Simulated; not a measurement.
The numbers below are computed, except where a source is named.
Og0.4+, 117.6 electrons, occupied as [Rn] 5f14 6d10 7s1.6 7p6 (fractional occupations, a model configuration). Code: a radial shooting solver on a logarithmic mesh with Libxc functionals. Model: Dirac Kohn-Sham, PBE, spin-unpolarised, spherical densities, finite nucleus; Fermi nuclear charge, rms radius 6.14 fm (estimated from 0.836 A^(1/3) + 0.57 fm).

Normalised radial functions P(r) = r R(r) (large component), r in bohr:

```
   r/bohr * 6p3/2, o 6d3/2 (the largest magnitude, 1.1, reaches the edge; | marks zero, & curves that meet)
 0.001105                             &
 0.001509                             &
 0.002078                             &
 0.002862                             o*
  0.00391                             o*
 0.005385                             o *
 0.007415                             o  *
  0.01013                             |o  *
  0.01395                             |o   *
  0.01906                             | o   *
  0.02625                             |  o  *
  0.03614                             |   *o
  0.04938                           * |      o
    0.068                      *      |      o
  0.09365                     *       |  o
   0.1279                         o   |*
   0.1762                   o         |          *
   0.2407                        o    |      *
   0.3315                   *         |        o
   0.4565              *              |            o
   0.6236                             o     *
   0.8588         o                   |                          *
    1.173   o                         |                         *
    1.616           o                 |           *
    2.225                      o      |  *
     3.04                           o *
    4.186                             &
    5.765                             &
    7.876                             &
```

6p3/2: eigenvalue -100.74 eV, 4 radial nodes at r = 0.0454, 0.126, 0.277, 0.584 bohr, <r> = 1.05 bohr, 90 % of the charge inside 1.49 bohr. 6d3/2: eigenvalue -43.244 eV, 3 radial nodes at r = 0.107, 0.271, 0.619 bohr, <r> = 1.26 bohr, 90 % of the charge inside 1.83 bohr.

The run behind this needed 0.2 s of wall time on one thread (processor not recorded).
